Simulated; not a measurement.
Reactions of C2H2ClNS, SMILES `N=C(Cl)C=S`.

Gas-phase electronic energies from the program, PBE0-D4/def2-TZVP geometries. CCSD(T)/CBS adds triple-zeta CCSD(T) − MP2 to the extrapolated MP2 energy (def2 sets, frozen cores). This one scheme is used for every species. Functionals use def2-TZVPP. B3LYP here is the variant with VWN-RPA as its local correlation; programs differ in this. Each species was taken in one conformer, which may not be the lowest.

```csv
reaction,B3LYP-D4 (kJ/mol),LDA (SPW92) (kJ/mol),ωB97X-V (kJ/mol),revPBE-D4 (kJ/mol),CCSD(T)/CBS(def2) (kJ/mol)
`N=C(Cl)C=S` + H₂ → `N=CCl` + `C=S`,-24,-6,-28,-8,-25
`N=C(Cl)C=S` + `N[SiH3]` → `[SiH3]NC=S` + `N=CCl`,-43,-45,-40,-42,-30
`N=C(Cl)C=S` + `C=C=N` → `C=C=NC(=N)Cl` + `C=S`,22,26,23,25,28
`N=C(Cl)C=S` + H₂S → `S=CS` + `N=CCl`,-10,-10,-4,-14,0
```

Largest T1 diagnostic: 0.018, for `S=CS`.

Wall-clock times of runs on species here: PBE0-D4/def2-TZVP vibrational analysis (10 runs), 0.15 s to 2.5 min each. They ran on 2 to 4 threads of various AMD EPYC and Arm Neoverse processors (where recorded). Some shared hosts; development build.
